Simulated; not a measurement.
Results of a calculation; reference values are marked as such.
Correlation energies from several functionals, in hartree. Species: Sn4+ [Kr] 4d10; Eu [Xe] 4f7 6s2; Cs [Xe] 6s1. Level of theory: non-relativistic Kohn-Sham, exchange-only LDA, spin-polarised, spherical densities, point nucleus (a radial shooting solver on a logarithmic mesh with Libxc functionals). Every spin shell is full or empty, so the densities are truly spherical. Functionals are evaluated on that one density, not self-consistently.

| functional | Sn4+ | Eu | Cs |
|---|---|---|---|
| PW92 | -4.5785 | -6.1702 | -5.2552 |
| VWN5 | -4.5989 | -6.1964 | -5.2776 |
| PZ | -4.5768 | -6.1635 | -5.2559 |
| Wigner | -2.4906 | -3.2892 | -2.9006 |
| Chachiyo | -4.5206 | -6.0868 | -5.1879 |
| PBE | -2.5445 | -3.5186 | -2.9523 |
| LYP | -2.4020 | -3.2441 | -2.7793 |
| P86 | -2.8766 | -3.9819 | -3.3530 |
| PW91 | -2.7526 | -3.7918 | -3.1876 |
| AM05 | -4.2701 | -5.7765 | -4.9014 |
| OP (B88) | -2.3531 | -3.1533 | -2.6979 |
| TPSS | -2.5462 | -3.5206 | -2.9525 |
| SCAN | -2.5180 | -3.5675 | -2.9520 |
| B95 | -3.1213 | -4.3403 | -3.6103 |

Run times: 3 timed runs behind this took 0.27 to 0.38 s of wall time each, on one thread (processor not recorded).
